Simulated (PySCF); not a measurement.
**Telling isomers of C7H4ClFO apart by NMR**

Computed data (PySCF): PBE0/pcSseg-1 with gauge-including orbitals, GFN2-xTB geometry. Equivalent nuclei averaged, one conformer, non-relativistic, no solvent model.

Referencing at the same level of theory: $^{1}$H (σref 31.72), $^{13}$C (σref 186.93) against TMS. Splittings of carbon signals by F and P are missing where no couplings were computed. Where no couplings were computed, multiplicities follow the n + 1 count of equivalent neighbours, and m marks all less simple cases (inequivalent or close neighbours, rings, F or P nearby). Shifts are as computed. Against solution values, carbons near 30 ppm lie about +3 ppm off and those near 130 ppm about +5 ppm; carbons on Cl a further +6 ppm. Of 1211 compounds with measured shifts, 218 miss one by over three times the rms of a fit or turn the order of signals round; such compounds aren't used in these exercises. Carbons bonded to Cl come out too deshielded.

(1) Tabulate the signals of `O=C(Cl)c1ccc(F)cc1`, `O=C(Cl)c1cccc(F)c1`, `O=C(F)c1cccc(Cl)c1`, `O=C(Cl)c1ccccc1F` and their relative energies.

(2) What is the quickest way to tell O=C(Cl)c1ccc(F)cc1 from O=C(Cl)c1ccccc1F?

(3) What is the quickest way to tell O=C(Cl)c1cccc(F)c1 from O=C(Cl)c1ccccc1F?

(4) What is the quickest way to tell O=C(Cl)c1cccc(F)c1 from O=C(F)c1cccc(Cl)c1?

Results:

(1) 
```tsv
SMILES	carbon types	δC	δH	E rel. (kcal/mol)
O=C(Cl)c1ccc(F)cc1	3×C 4×CH	178.1, 175.2, 142.4, 132.3, 121.8	8.68 (m, 2H), 7.46 (m, 2H)	6.5
O=C(Cl)c1cccc(F)c1	3×C 4×CH	176.1, 172.6, 138.7, 135.8, 133.0, 129.4, 127.9	8.44 (m, 1H), 8.27 (d, 1H), 7.79 (m, 1H), 7.67 (m, 1H)	7.8
O=C(F)c1cccc(Cl)c1	3×C 4×CH	165.0, 147.1, 142.3, 139.1, 137.9, 135.5, 131.4	8.42 (m, 1H), 8.38 (m, 1H), 7.92 (m, 1H), 7.80 (m, 1H)	0.0
O=C(Cl)c1ccccc1F	3×C 4×CH	173.9, 173.4, 143.8, 140.8, 129.4, 124.5, 124.2	8.53 (m, 1H), 7.92 (m, 1H), 7.54 (m, 1H), 7.50 (m, 1H)	12.3
```

Energies are electronic energies at PBE0/pcSseg-1 on these geometries, without zero-point or thermal terms, each for the one conformer computed, which needn't be the lowest.

(2) Count the carbon signals: 5 against 7. The first has a substituted aromatic carbon (C) at 132.3 ppm, the second a substituted aromatic carbon (C) at 124.2 ppm. Their most deshielded carbons lie at 178.1 and 173.9 ppm.

(3) Both give the same number of carbon signals, with the same numbers of each carbon type, so the positions decide. The first has a substituted aromatic carbon (C) at 138.7 ppm, the second a substituted aromatic carbon (C) at 124.2 ppm. Their most deshielded carbons lie at 176.1 and 173.9 ppm.

(4) Both give the same number of carbon signals, with the same numbers of each carbon type, so the positions decide. The first has a carbonyl carbon (C) at 176.1 ppm, the second an aromatic carbon bearing chlorine (C) at 147.1 ppm. Their most deshielded carbons lie at 176.1 and 165.0 ppm.

Time and hardware: 4 timed runs behind this (PBE0/pcSseg-1 NMR shielding; inputs of 14 atoms) needed 36 to 55 s of wall time each, on one thread of Arm Neoverse N1 (where recorded). Some hosts were shared with other jobs.
